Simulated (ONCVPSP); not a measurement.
How hard is this molybdenum ONCV potential?

* Element: Mo (Z = 42)
* Generator: ONCVPSP 4.0.1
* Type: optimised norm-conserving Vanderbilt (ONCV)
* Functional: PBE
* Relativity: fully relativistic
* Frozen core: [Kr]
* Valence charge: 6
* Reference configuration: 4d5 5s0.75 5p0.25
* Partial waves: 5s: rc 2.65 bohr, ncon 4, nbas 7, qcut 1.9 1/bohr, 2 projectors, debl 0.7 Ha; 5p: rc 3.00 bohr, ncon 4, nbas 8, qcut 2.4 1/bohr, 2 projectors, debl 3 Ha; 4d: rc 2.55 bohr, ncon 4, nbas 8, qcut 6.9 1/bohr, 1 projector
* Local potential: polynomial inside 2.50 bohr (lpopt 4, dvloc0 0 Ha)
* Core correction: polynomial model core, fcfact 0.6

Open shells are filled in proportion to 2j + 1.

Question: For each optimised wave give the share of its norm inside rc, the residual kinetic energy above qcut (Ha) and the cutoffs (Ha) for errors of 10, 1, 0.1 and 0.01 mHa per electron.

Answer:

```csv
wave,norm inside rc,residual KE,10 mHa,1 mHa,0.1 mHa,0.01 mHa
5s,0.259,5.6e-03,1.5,4.9,13.2,16.3
s projector 2,0.244,4.5e-02,2.8,14.1,23.7,27.9
5p j=3/2,0.115,5.1e-05,0.3,1.3,2.6,5.6
p projector 2 j=3/2,0.183,1.5e-01,8.0,23.0,28.6,31.6
5p j=1/2,0.131,8.8e-05,0.4,1.5,2.8,6.3
p projector 2 j=1/2,0.187,1.6e-01,8.3,24.6,29.2,33.4
4d j=5/2,0.771,1.5e-08,11.2,14.5,17.1,19.3
4d j=3/2,0.781,1.5e-08,11.3,14.6,17.2,19.3
```

The occupied waves need 15 Ha and 17 Ha for 1 and 0.1 mHa. Note: no bound ghost flagged; GHOST(+) flagged for s at 44.3 eV. 1 of 4 tests not solved or not reliable.

Cost: the ONCVPSP run behind this took 4.5 s (wall time) on one thread (processor not recorded).
